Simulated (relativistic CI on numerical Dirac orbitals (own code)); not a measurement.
## Og LXX: computed level list

Computed by Dirac-Coulomb-Breit CI, orbitals from a KLI potential per configuration, a model potential for QED, unscaled Slater integrals (own radial code, finite nucleus).

CI space (outside the closed core [Ar] 3d10): 4s2 4p6 4d10 4f3, 4s2 4p6 4d9 4f4, 4s2 4p6 4d10 4f2 5s, 4s2 4p5 4d10 4f4, 4s2 4p6 4d10 4f 5s2, 4s2 4p6 4d10 4f2 5p, 4s2 4p6 4d9 4f3 5s, 4s 4p6 4d10 4f4, 4s2 4p6 4d10 4f 5s 5p, 4s2 4p6 4d9 4f2 5s2, 4s2 4p6 4d10 4f2 5d, 4s2 4p6 4d10 4f2 6s, 4s 4p6 4d10 4f2 5s2. Levels of other configurations are missing.

| No. | Configuration | Term | J | E (eV) | % | jj configuration (%) |
| --- | --- | --- | --- | --- | --- | --- |
| 41 | 4s2 4p6 4d10 4f3 | 2F° | 7/2 | 209.472 | 60 | 4f7/2^3 (97) |
| 42 | 4d9 4f4(3H) | 4H | 9/2 | 435.667 | 21 | 4d5/2^5 4f5/2^4 (98) |
| 43 | 4d9 4f4(3H) | 4H | 7/2 | 439.521 | 21 | 4d5/2^5 4f5/2^4 (96) |
| 44 | 4d9 4f4(3H) | 4I | 11/2 | 441.842 | 19 | 4d5/2^5 4f5/2^4 (98) |
| 45 | 4d9 4f4(3H) | 4G | 5/2 | 443.544 | 24 | 4d5/2^5 4f5/2^4 (97) |
| 46 | 4d9 4f4(3H) | 4F | 3/2 | 445.281 | 30 | 4d5/2^5 4f5/2^4 (97) |
| 47 | 4d9 4f4(3F) | 4P | 1/2 | 446.389 | 37 | 4d5/2^5 4f5/2^4 (98) |
| 48 | 4d9 4f4(3H) | 2K | 13/2 | 447.888 | 23 | 4d5/2^5 4f5/2^4 (98) |
| 49 | 4d9 4f4(3H) | 4F | 3/2 | 449.102 | 24 | 4d5/2^5 4f5/2^4 (95) |
| 50 | 4d9 4f4(3F) | 4F | 5/2 | 449.978 | 17 | 4d5/2^5 4f5/2^4 (98) |
| 51 | 4d9 4f4(1D) | 2G | 9/2 | 452.968 | 19 | 4d5/2^5 4f5/2^4 (98) |
| 52 | 4d9 4f4(1D) | 2F | 7/2 | 458.045 | 17 | 4d5/2^5 4f5/2^4 (98) |
| 53 | 4d9 4f4(1S) | 2D | 5/2 | 475.568 | 19 | 4d5/2^5 4f5/2^4 (97) |
| 54 | 4d9 4f4(5I) | 6I | 11/2 | 488.414 | 25 | 4d5/2^5 4f5/2^3 4f7/2 (98) |
| 55 | 4d9 4f4(3F) | 4F | 9/2 | 492.558 | 21 | 4d5/2^5 4f5/2^3 4f7/2 (97) |
| 56 | 4d9 4f4(5I) | 6K | 13/2 | 492.743 | 24 | 4d5/2^5 4f5/2^3 4f7/2 (97) |
| 57 | 4d9 4f4(5I) | 4I | 9/2 | 494.412 | 27 | 4d5/2^5 4f5/2^3 4f7/2 (97) |
| 58 | 4d9 4f4(5F) | 6P | 3/2 | 495.654 | 27 | 4d5/2^5 4f5/2^3 4f7/2 (97) |
| 59 | 4d9 4f4(3F) | 4F | 7/2 | 495.890 | 21 | 4d5/2^5 4f5/2^3 4f7/2 (97) |
| 60 | 4d9 4f4(5G) | 6F | 5/2 | 496.272 | 22 | 4d5/2^5 4f5/2^3 4f7/2 (98) |
| 61 | 4d9 4f4(3H) | 4K | 15/2 | 496.580 | 24 | 4d5/2^5 4f5/2^3 4f7/2 (98) |
| 62 | 4d9 4f4(5I) | 4H | 7/2 | 497.612 | 25 | 4d5/2^5 4f5/2^3 4f7/2 (98) |
| 63 | 4d9 4f4(5I) | 4G | 5/2 | 498.002 | 26 | 4d5/2^5 4f5/2^3 4f7/2 (97) |
| 64 | 4d9 4f4(5I) | 4K | 11/2 | 498.606 | 35 | 4d5/2^5 4f5/2^3 4f7/2 (99) |
| 65 | 4d9 4f4(3L) | 2K | 13/2 | 498.819 | 21 | 4d5/2^5 4f5/2^3 4f7/2 (98) |
| 66 | 4d9 4f4(3K) | 4M | 19/2 | 499.432 | 23 | 4d5/2^5 4f5/2^3 4f7/2 (99) |
| 67 | 4d9 4f4(1L) | 2N | 21/2 | 499.547 | 32 | 4d5/2^5 4f5/2^3 4f7/2 (99) |
| 68 | 4d9 4f4(3K) | 4L | 17/2 | 499.605 | 25 | 4d5/2^5 4f5/2^3 4f7/2 (98) |
| 69 | 4d9 4f4(3K) | 4H | 7/2 | 499.983 | 28 | 4d5/2^5 4f5/2^3 4f7/2 (97) |
| 70 | 4d9 4f4(5I) | 4L | 15/2 | 501.611 | 25 | 4d5/2^5 4f5/2^3 4f7/2 (98) |
| 71 | 4d9 4f4(3M) | 4L | 13/2 | 502.111 | 25 | 4d5/2^5 4f5/2^3 4f7/2 (97) |
| 72 | 4d9 4f4(3G) | 2H | 9/2 | 502.258 | 28 | 4d5/2^5 4f5/2^3 4f7/2 (98) |
| 73 | 4d9 4f4(5I) | 6G | 5/2 | 502.300 | 41 | 4d5/2^5 4f5/2^3 4f7/2 (94) |
| 74 | 4d9 4f4(3F) | 4G | 11/2 | 502.379 | 16 | 4d5/2^5 4f5/2^3 4f7/2 (97) |
| 75 | 4s2 4p6 4d9 4f4 | 2D | 3/2 | 502.615 | 19 | 4d5/2^5 4f5/2^3 4f7/2 (97) |
| 76 | 4d9 4f4(3F) | 4D | 1/2 | 502.831 | 30 | 4d5/2^5 4f5/2^3 4f7/2 (98) |
| 77 | 4s2 4p6 4d9 4f4 | 2K | 15/2 | 503.108 | 20 | 4d5/2^5 4f5/2^3 4f7/2 (98) |
| 78 | 4d9 4f4(3P) | 4D | 7/2 | 503.154 | 20 | 4d5/2^5 4f5/2^3 4f7/2 (97) |
| 79 | 4d9 4f4(3F) | 4D | 5/2 | 503.721 | 25 | 4d5/2^5 4f5/2^3 4f7/2 (97) |
| 80 | 4d9 4f4(3F) | 4F | 7/2 | 503.847 | 22 | 4d5/2^5 4f5/2^3 4f7/2 (97) |
| 81 | 4d9 4f4(3F) | 4H | 11/2 | 504.311 | 20 | 4d5/2^5 4f5/2^3 4f7/2 (96) |
| 82 | 4d9 4f4(5I) | 4L | 13/2 | 504.640 | 20 | 4d5/2^5 4f5/2^3 4f7/2 (98) |
| 83 | 4d9 4f4(1G) | 2D | 3/2 | 505.117 | 23 | 4d5/2^5 4f5/2^3 4f7/2 (98) |
| 84 | 4d9 4f4(3F) | 4H | 11/2 | 505.775 | 19 | 4d5/2^5 4f5/2^3 4f7/2 (98) |
| 85 | 4d9 4f4(3K) | 4H | 9/2 | 506.202 | 22 | 4d5/2^5 4f5/2^3 4f7/2 (97) |
| 86 | 4d9 4f4(3G) | 4D | 1/2 | 506.244 | 44 | 4d5/2^5 4f5/2^3 4f7/2 (99) |
| 87 | 4s2 4p6 4d9 4f4 | 2F | 5/2 | 506.443 | 20 | 4d5/2^5 4f5/2^3 4f7/2 (98) |
| 88 | 4d9 4f4(1L) | 2L | 17/2 | 506.877 | 29 | 4d5/2^5 4f5/2^3 4f7/2 (98) |
| 89 | 4d9 4f4(3P) | 4F | 9/2 | 507.462 | 34 | 4d5/2^5 4f5/2^3 4f7/2 (97) |
| 90 | 4d9 4f4(5F) | 4G | 7/2 | 508.657 | 22 | 4d5/2^5 4f5/2^3 4f7/2 (98) |
| 91 | 4d9 4f4(5I) | 4L | 13/2 | 509.317 | 25 | 4d5/2^5 4f5/2^3 4f7/2 (97) |
| 92 | 4d9 4f4(5G) | 6D | 3/2 | 509.443 | 28 | 4d5/2^5 4f5/2^3 4f7/2 (96) |
| 93 | 4d9 4f4(3K) | 2M | 17/2 | 509.537 | 37 | 4d5/2^5 4f5/2^3 4f7/2 (98) |
| 94 | 4d9 4f4(3F) | 4G | 11/2 | 509.873 | 28 | 4d5/2^5 4f5/2^3 4f7/2 (97) |
| 95 | 4s2 4p6 4d9 4f4 | 2D | 3/2 | 510.083 | 20 | 4d5/2^5 4f5/2^3 4f7/2 (96) |
| 96 | 4d9 4f4(5F) | 4G | 5/2 | 510.500 | 22 | 4d5/2^5 4f5/2^3 4f7/2 (99) |
| 97 | 4d9 4f4(1H) | 2K | 15/2 | 510.573 | 28 | 4d5/2^5 4f5/2^3 4f7/2 (97) |
| 98 | 4d9 4f4(5G) | 6D | 1/2 | 510.689 | 37 | 4d5/2^5 4f5/2^3 4f7/2 (95) |
| 99 | 4d9 4f4(3F) | 4H | 13/2 | 510.696 | 34 | 4d5/2^5 4f5/2^3 4f7/2 (98) |
| 100 | 4d9 4f4(1L) | 2M | 19/2 | 512.064 | 31 | 4d5/2^5 4f5/2^3 4f7/2 (98) |
| 101 | 4d9 4f4(3F) | 2G | 7/2 | 512.271 | 21 | 4d5/2^5 4f5/2^3 4f7/2 (97) |
| 102 | 4d9 4f4(3G) | 4I | 11/2 | 512.352 | 28 | 4d5/2^5 4f5/2^3 4f7/2 (98) |
| 103 | 4d9 4f4(1D) | 2G | 9/2 | 512.392 | 26 | 4d5/2^5 4f5/2^3 4f7/2 (98) |
| 104 | 4d9 4f4(3F) | 2F | 5/2 | 512.553 | 19 | 4d5/2^5 4f5/2^3 4f7/2 (98) |
| 105 | 4d9 4f4(1D) | 2G | 9/2 | 513.301 | 17 | 4d5/2^5 4f5/2^3 4f7/2 (97) |
| 106 | 4d9 4f4(3K) | 2L | 15/2 | 513.384 | 38 | 4d5/2^5 4f5/2^3 4f7/2 (98) |
| 107 | 4d9 4f4(3F) | 4G | 9/2 | 513.393 | 19 | 4d5/2^5 4f5/2^3 4f7/2 (98) |
| 108 | 4d9 4f4(3G) | 4F | 3/2 | 514.672 | 27 | 4d5/2^5 4f5/2^3 4f7/2 (97) |
| 109 | 4d9 4f4(5G) | 4H | 7/2 | 515.025 | 21 | 4d5/2^5 4f5/2^3 4f7/2 (98) |
| 110 | 4d9 4f4(1G) | 2I | 13/2 | 515.482 | 24 | 4d5/2^5 4f5/2^3 4f7/2 (95) |

Energies count from the lowest computed level; ° marks odd parity. Percentages are summed over parent terms; the parents shown are those of the largest component, closed shells are left out there. Filled j subshells are mostly left out of the jj labels.

The mean weight of the leading LS term, summed over parents, in these 70 levels is 26 %, and that of the leading jj configuration (from the same eigenvectors) 97 %, so jj coupling describes them better and the LS labels are nominal.

At this charge energies of transitions that change n are usually good to better than 1 %, and those within a shell (Δn = 0) to a few per cent.

LS names give the leading component of a level, which can be under half, so a name can repeat, a term be missing and a line seem to break the LS rules.

The calculation behind this took 2.2 s (wall time) on one thread (processor not recorded).
